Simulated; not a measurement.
Ac XLVII, 43 electrons, occupied as [Kr] 4d7 (the NIST ground configuration).

All-electron calculation, scalar-relativistic Kohn-Sham, exchange-only LDA, spin-polarised, spherical densities, point nucleus; open shells are filled with parallel spins first (spin-orbit coupling, left out, can overturn this in heavy ions). Program: a radial shooting solver on a logarithmic mesh with Libxc functionals.

Energy parts (eV):
total: -660427.15
kinetic: 773388.86
electron-nucleus: -1567960.77
Hartree: 143302.36
exchange: -9157.60

Orbitals (lengths in bohr, moments of r in powers of bohr; r(90%) holds 90 % of the orbital's charge):
| orbital | occ. | eigenvalue (eV) | <r^2> | <1/r> | r(90%) |
|---|---|---|---|---|---|
| 1s up | 1 | -109214.9 | 0.0002870 | 115.9 | 0.0264 |
| 1s down | 1 | -109214.7 | 0.0002870 | 115.9 | 0.0264 |
| 2s up | 1 | -21936.61 | 0.004307 | 27.29 | 0.0939 |
| 2s down | 1 | -21932.49 | 0.004307 | 27.29 | 0.0939 |
| 2p up | 3 | -18768.15 | 0.003791 | 23.15 | 0.0909 |
| 2p down | 3 | -18764.56 | 0.003790 | 23.15 | 0.0909 |
| 3s up | 1 | -7056.974 | 0.02718 | 10.17 | 0.226 |
| 3s down | 1 | -7054.149 | 0.02716 | 10.17 | 0.226 |
| 3p up | 3 | -6165.956 | 0.02863 | 9.000 | 0.235 |
| 3p down | 3 | -6162.930 | 0.02861 | 9.002 | 0.234 |
| 3d up | 5 | -5370.455 | 0.02362 | 8.378 | 0.220 |
| 3d down | 5 | -5366.631 | 0.02360 | 8.378 | 0.219 |
| 4s up | 1 | -3128.175 | 0.1112 | 4.798 | 0.445 |
| 4s down | 1 | -3118.930 | 0.1112 | 4.797 | 0.446 |
| 4p up | 3 | -2806.804 | 0.1227 | 4.344 | 0.470 |
| 4p down | 3 | -2797.728 | 0.1229 | 4.341 | 0.471 |
| 4d up | 5 | -2493.560 | 0.1235 | 4.041 | 0.479 |
| 4d down | 2 | -2484.433 | 0.1236 | 4.039 | 0.479 |

The highest occupied level is 4d down at -2484.4 eV. Summed over all electrons, <r^2> = 2.318 bohr^2, which gives a Langevin (diamagnetic) susceptibility term of -1.84 x 10^-6 cm^3/mol.

The calculation behind this took 0.2 s of wall time on one thread (processor not recorded).
